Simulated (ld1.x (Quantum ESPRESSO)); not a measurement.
## Scattering properties, PAW potential for cobalt (Co)

```
Element                 : cobalt (Co)
Generator               : ld1.x (Quantum ESPRESSO) 7.5
Type                    : PAW
Functional              : LDA (PZ)
Relativity              : scalar-relativistic
Frozen core             : [Ar]
Valence charge          : 9
Reference configuration : 3d7 4s1.5 4p0.5
Partial waves           : 4s (bound): rcut 1.90, rcutus 2.60 bohr; 4s channel at -0.1 Ry: rcut 1.90, rcutus 2.60 bohr; 4p (bound): rcut 2.05, rcutus 2.70 bohr; 4p channel at 4.65 Ry: rcut 2.05, rcutus 2.70 bohr; 3d (bound): rcut 1.45, rcutus 1.80 bohr; 3d channel at -0.25 Ry: rcut 1.45, rcutus 1.80 bohr
Local potential         : all-electron potential smoothed inside 1.45 bohr (lloc = -2)
Core correction         : a·sin(br)/r model core, default radius (ld1.x builds one for every PAW set, though the input has nlcc=.false.)
Augmentation charge     : BESSEL, radius 1.65 bohr
```

The phase is arctan(r·u′/u) with u = r·R(r), unwrapped; energies in Ry, scanned from -3 to 5 Ry. A pole is an energy at which the radial function vanishes at the test radius. The pseudo phase is shifted by a multiple of π to meet the all-electron one at the reference energy, and phase errors are pseudo minus all-electron; the curves can meet again beyond the range given. Levels narrower than the energy grid can be missing from the lists of poles.

```csv
channel,radius (bohr),reference energy (Ry),"poles, all-electron","poles, pseudo",unbroken range about the reference energy with phases within 0.05 rad,phase error 1 Ry above the reference energy (rad)
s,2.96,-0.46,0.53,"0.53, 3.08",below 2.2,-0.000
p,2.96,-0.14,1.38,1.37,the whole range,-0.002
d,2.96,-0.69,"-0.64, 2.93","-0.64, 2.96",below 4.8,-0.000
```

Phases in the p channel:

```json
{"E (Ry)": "-3.00", "all-electron": "1.360", "pseudo": "1.359"}
{"E (Ry)": "-2.76", "all-electron": "1.350", "pseudo": "1.349"}
{"E (Ry)": "-2.52", "all-electron": "1.337", "pseudo": "1.336"}
{"E (Ry)": "-2.28", "all-electron": "1.322", "pseudo": "1.322"}
{"E (Ry)": "-2.04", "all-electron": "1.304", "pseudo": "1.304"}
{"E (Ry)": "-1.80", "all-electron": "1.282", "pseudo": "1.282"}
{"E (Ry)": "-1.56", "all-electron": "1.254", "pseudo": "1.253"}
{"E (Ry)": "-1.32", "all-electron": "1.216", "pseudo": "1.216"}
{"E (Ry)": "-1.08", "all-electron": "1.163", "pseudo": "1.163"}
{"E (Ry)": "-0.84", "all-electron": "1.083", "pseudo": "1.082"}
{"E (Ry)": "-0.60", "all-electron": "0.946", "pseudo": "0.946"}
{"E (Ry)": "-0.36", "all-electron": "0.676", "pseudo": "0.676"}
{"E (Ry)": "-0.12", "all-electron": "0.090", "pseudo": "0.090"}
{"E (Ry)": "0.12", "all-electron": "-0.686", "pseudo": "-0.686"}
{"E (Ry)": "0.36", "all-electron": "-1.119", "pseudo": "-1.120"}
{"E (Ry)": "0.60", "all-electron": "-1.322", "pseudo": "-1.323"}
{"E (Ry)": "0.84", "all-electron": "-1.434", "pseudo": "-1.436"}
{"E (Ry)": "1.08", "all-electron": "-1.506", "pseudo": "-1.509"}
{"E (Ry)": "1.32", "all-electron": "-1.559", "pseudo": "-1.562"}
{"E (Ry)": "1.56", "all-electron": "-1.602", "pseudo": "-1.604"}
{"E (Ry)": "1.80", "all-electron": "-1.639", "pseudo": "-1.642"}
{"E (Ry)": "2.04", "all-electron": "-1.674", "pseudo": "-1.678"}
{"E (Ry)": "2.28", "all-electron": "-1.711", "pseudo": "-1.715"}
{"E (Ry)": "2.52", "all-electron": "-1.752", "pseudo": "-1.756"}
{"E (Ry)": "2.76", "all-electron": "-1.801", "pseudo": "-1.806"}
{"E (Ry)": "3.00", "all-electron": "-1.865", "pseudo": "-1.872"}
{"E (Ry)": "3.24", "all-electron": "-1.960", "pseudo": "-1.969"}
{"E (Ry)": "3.48", "all-electron": "-2.118", "pseudo": "-2.130"}
{"E (Ry)": "3.72", "all-electron": "-2.423", "pseudo": "-2.441"}
{"E (Ry)": "3.96", "all-electron": "-3.036", "pseudo": "-3.055"}
{"E (Ry)": "4.20", "all-electron": "-3.743", "pseudo": "-3.750"}
{"E (Ry)": "4.44", "all-electron": "-4.133", "pseudo": "-4.133"}
{"E (Ry)": "4.68", "all-electron": "-4.324", "pseudo": "-4.324"}
{"E (Ry)": "4.92", "all-electron": "-4.431", "pseudo": "-4.431"}
```

The calculation behind this needed 2.1 s on one thread (processor not recorded).
